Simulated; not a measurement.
Mn I, 25 electrons, occupied as [Ar] 3d5 4s2. Calculated with a radial shooting solver on a logarithmic mesh with Libxc functionals: scalar-relativistic Kohn-Sham, BLYP, spin-unpolarised, spherical densities, point nucleus.

Local quantities along the radius. ELF = 1/(1 + alpha^2) is the electron localisation function; alpha = (tau - tau_W)/tau_unif compares the Pauli kinetic energy density with that of the uniform gas. tau is taken from the large components.

```
   r/bohr * ELF (the largest magnitude, 1, reaches the edge; | marks zero)
 0.002636 |                                                      *
 0.003019 |                                                      *
 0.003459 |                                                      *
 0.003963 |                                                      *
 0.004541 |                                                      *
 0.005202 |                                                      *
  0.00596 |                                                      *
 0.006828 |                                                      *
 0.007823 |                                                      *
 0.008963 |                                                      *
  0.01027 |                                                      *
  0.01176 |                                                      *
  0.01348 |                                                      *
  0.01544 |                                                      *
  0.01769 |                                                      *
  0.02027 |                                                      *
  0.02322 |                                                      *
   0.0266 |                                                      *
  0.03048 |                                                     *
  0.03492 |                                                     *
  0.04001 |                                                    *
  0.04584 |                                                  *
  0.05251 |                                              *
  0.06016 |                                       *
  0.06893 |                            *
  0.07897 |                   *
  0.09048 |               *
   0.1037 |               *
   0.1188 |                   *
   0.1361 |                           *
   0.1546 |                                   *
   0.1772 |                                         *
    0.203 |                                            *
   0.2325 |                                             *
   0.2664 |                                          *
   0.3052 |                                   *
   0.3497 |                    *
   0.4006 |         *
    0.459 |        *
   0.5259 |               *
   0.6025 |                            *
   0.6903 |                                      *
   0.7908 |                                          *
    0.906 |                                          *
    1.038 |                                       *
    1.189 |                                *
    1.363 |                      *
    1.561 |             *
    1.788 |         *
    2.049 |         *
    2.347 |            *
    2.689 |                    *
    3.081 |                            *
     3.53 |                                   *
    4.044 |                                       *
    4.634 |                                         *
    5.309 |                                        *
    6.082 |                                      *
    6.968 |                                *
    7.983 |                       *
    9.146 |           *
    10.48 |   *
```

On this mesh the ELF has minima near r = 0.10, 0.46, 2.0 bohr, which separate the shells, and maxima near 0.23 (0.83), 0.79 (0.78), 4.6 (0.76).

Run time: the calculation behind this took 0.12 s on one thread of Arm Neoverse N1. The host was shared with other jobs, which can slow a run.
